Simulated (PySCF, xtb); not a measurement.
Ga(F)2(OMe) (CH3F2GaO), SMILES C[O][Ga]([F])[F]. The values are those of a single conformer.

Harmonic wavenumbers (cm⁻¹) from GFN2-xTB run with xtb at its own minimum, in rising order: 53, 74, 108, 119, 155, 265, 408, 477, 497, 1003, 1105, 1113, 1392, 1443, 1445, 2916, 2962, 2966.

Task: What does ωB97X-D3(BJ)/def2-SVP (PySCF 2.14.0) give at its own minimum? (Estimate from the structure and the level; the computed values follow.)

Result: 67, 97, 108, 191, 205, 277, 641, 735, 766, 1150, 1185, 1216, 1483, 1486, 1494, 3038, 3131, 3140. Paired by order, the mean absolute difference is 106 cm⁻¹ and the zero-point energies are 26.5 and 29.2 kcal/mol.
